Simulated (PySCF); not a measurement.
Ac⁺: ionisation energy

Ac⁺ [Rn] 7s2 (1S) → Ac²⁺ [Rn] 7s1 (2S), as a difference of total energies. Computed with PySCF 2.14 in cc-pVDZ-X2C, with scalar relativity by spin-free X2C-1e. The calculations carry no spin-orbit coupling.

| method | ionisation energy (eV) |
| --- | --- |
| UHF | 10.534 |
| B3LYP | 11.808 |
| CAM-B3LYP | 11.725 |
| B97-3 | 11.801 |

For comparison: 11.75 ± 0.03 eV (semi-empirical (NIST evaluation); NIST Atomic Spectra Database, ionization energies).
